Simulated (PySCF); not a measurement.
Does the answer move with the share of exact exchange?

Compound: C2H6B2F2.
SMILES: `CBCB(F)F`

Torsions of this conformer, `[CH3:1][BH:2][CH2:3][B:4]([F:5])[F:6]`: C1–B2–C3–B4 -87°, B2–C3–B4–F5 85°.

PySCF, def2-SVPD basis, density fitting, gas phase, PBE0-D3(BJ)/def2-SVP geometry; singlet excitations by full TDDFT with frozen cores, triplets by Tamm–Dancoff TDDFT and ionisation energies by ΔSCF, from the lowest of the holes tried. One functional is left out:

```tsv
functional	exact exchange (%)	HOMO energy (eV)	LUMO energy (eV)	lowest singlet excitation (eV)	lowest triplet excitation (eV)	dipole moment (D)	mean polarisability (au)	vertical ionisation energy (eV)
LDA	0	-7.63	-2.65	5.19	4.76	1.826	56.5	10.90
PBE	0	-7.60	-2.38	5.40	4.85	1.751	55.7	10.82
PBE0	25	-9.01	-1.40	5.86	5.21	1.840	52.7	11.27
BHandHLYP	50	-10.41	-0.36	6.28	5.64	1.904	50.4	11.58
```

**Question.** Predict the row of B3LYP (20 % exact exchange) by straight lines through the other rows, and check it.

**Answer.** 
| property | line | computed | computed − line | PBE0 (25 %), for comparison |
| --- | --- | --- | --- | --- |
| HOMO energy (eV) | -8.73 | -8.83 | -0.10 | -9.01 |
| LUMO energy (eV) | -1.64 | -1.63 | +0.01 | -1.40 |
| lowest singlet excitation (eV) | 5.71 | 5.83 | +0.12 | 5.86 |
| lowest triplet excitation (eV) | 5.14 | 5.28 | +0.14 | 5.21 |
| dipole moment (D) | 1.833 | 1.816 | -0.017 | 1.840 |
| mean polarisability (au) | 53.7 | 53.2 | -0.5 | 52.7 |
| vertical ionisation energy (eV) | 11.16 | 11.28 | +0.12 | 11.27 |

**Question.** Which of these properties follows the share of exact exchange most closely, and which least?

**Answer.** Most closely the HOMO energy, least the dipole moment; the correlations over the tabulated rows are HOMO energy -1.000, lowest triplet excitation 0.996, LUMO energy 0.994, vertical ionisation energy 0.993, mean polarisability -0.989, lowest singlet excitation 0.982, dipole moment 0.872. The HOMO energy moves by -0.559 eV for every 10 %. Functionals with the same share still differ in their other parts: at 0 % LDA and PBE differ by 0.03 eV in it.

Wall times with 12 atoms in the input: TDDFT LDA/def2-SVPD, 88 s; TDDFT BHandHLYP/def2-SVPD, 1.8 min; TDDFT PBE0/def2-SVPD, 2 min; TDDFT B3LYP/def2-SVPD, 2.1 min; TDDFT PBE/def2-SVPD, 2.2 min. They ran on one thread of Arm Neoverse N1. The times give a sense of scale, and aren't a controlled comparison. The hosts were shared with other jobs.
